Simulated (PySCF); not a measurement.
C2H7BFN (SMILES CN(C)BF), singlet, geometry from GFN2-xTB.

Input for PySCF:
```python
from pyscf import gto, scf, dft, tdscf

mol = gto.M(
    atom='''
B     0.35289219   -0.92109293    0.53448699
H     0.28675516   -1.33363356    1.62801690
F     0.99046068   -1.66452632   -0.37802504
N    -0.19216122    0.28829975    0.14400111
C    -0.11210802    0.80124372   -1.20736395
C    -0.90147280    1.17619112    1.03516186
H    -1.11524947    0.94686308   -1.61902885
H     0.40915287    1.76307505   -1.21891173
H     0.42922823    0.09647472   -1.83211443
H    -0.40242326    2.14899775    1.08178065
H    -1.92525051    1.33362914    0.68207695
H    -0.93420668    0.74808810    2.03317569
''',
    basis='6-31g',
    verbose=4,
)

mf = dft.RKS(mol)
mf.xc = 'pbe'
mf.kernel()
td = mf.TDA()
td.nstates = 5
td.kernel()
td.analyze()
```

Estimate the HOMO energy that PBE/6-31G, TDA run with PySCF returns for this input.

-5.76 eV

Give the number of basis functions at the level PBE/6-31G, TDA.

59

What HOMO-LUMO gap does PBE/6-31G, TDA give?

6.26 eV

What is the computed nuclear repulsion energy (PBE/6-31G, TDA)?

175.1564 Eh

Estimate the excitation energies found that PBE/6-31G, TDA returns for this input.

7.67, 7.78, 8.34, 8.75, 8.98 eV

What total energy does PBE/6-31G, TDA give?

-259.571967 Ha
